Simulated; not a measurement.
Isomers of CH$_{6}$GeOSi, relaxed with PBE0-D4/def2-TZVP; electronic energies, one conformer each and not always the lowest. Functionals use def2-TZVPP; CBS adds triple-zeta CCSD(T) − MP2 to the MP2 limit of def2-TZVPP and def2-QZVPP.

Outer-core shells of Ge are correlated without core-valence functions. Scalar relativity is left out up to krypton. Spin–orbit coupling is left out.

(1) Order them by energy at frozen-core CCSD(T)/CBS, lowest first. (An estimate is asked.)
A. `[GeH3][SiH]1CO1`
B. `O[CH]1[SiH2][GeH2]1`
C. `[SiH3][GeH]1[CH2][O]1`
D. `[OH][GeH]1[CH2][SiH2]1`
E. `[CH3][GeH]1[O][SiH2]1`
F. `[SiH3][CH]1[O][GeH2]1`
G. `[CH3][Ge][O][SiH3]`
H. `O=[CH][GeH2][SiH3]`

(2) How do B3LYP-D4, PBE-D4, B3LYP, B2PLYP place them (kcal/mol, against `[CH3][Ge][O][SiH3]`)? (An estimate is asked.)

## Answers

(1) G (0.0 kcal/mol), E (17.8 kcal/mol), D (41.6 kcal/mol), A (47.0 kcal/mol), H (54.9 kcal/mol), C (59.3 kcal/mol), F (65.5 kcal/mol), B (73.0 kcal/mol).

(2) The calculation gave: 
```
                  isomer  B3LYP-D4  PBE-D4  B3LYP  B2PLYP
       `[GeH3][SiH]1CO1`      49.0    40.0   48.7    48.2
`[OH][GeH]1[CH2][SiH2]1`      46.5    36.8   46.5    44.6
    `O=[CH][GeH2][SiH3]`      53.9    47.1   53.4    54.2
 `[SiH3][CH]1[O][GeH2]1`      69.4    60.7   69.6    67.7
 `[CH3][GeH]1[O][SiH2]1`      21.7    14.2   21.5    19.4
   `O[CH]1[SiH2][GeH2]1`      76.3    65.0   76.5    76.2
 `[SiH3][GeH]1[CH2][O]1`      62.2    52.1   61.8    61.0
```

B3LYP here is the variant with VWN-RPA as its local correlation; programs differ in this.

Wall times of runs on species here (10 atoms): PBE-D4/def2-TZVPP single point (8 runs), 1.8 to 4.9 s each; B3LYP-D4/def2-TZVPP single point (8 runs), 3.3 to 10 s each; PBE0-D4/def2-TZVP relaxation (8 runs), 22 to 70 s each; PBE0-D4/def2-TZVP vibrational analysis (2 runs), 94 s to 7.9 min each. They ran on 2 to 4 threads of various AMD EPYC, Arm Neoverse and Intel Xeon processors (where recorded). Some hosts were shared, so the times are rough. The program was a development build.
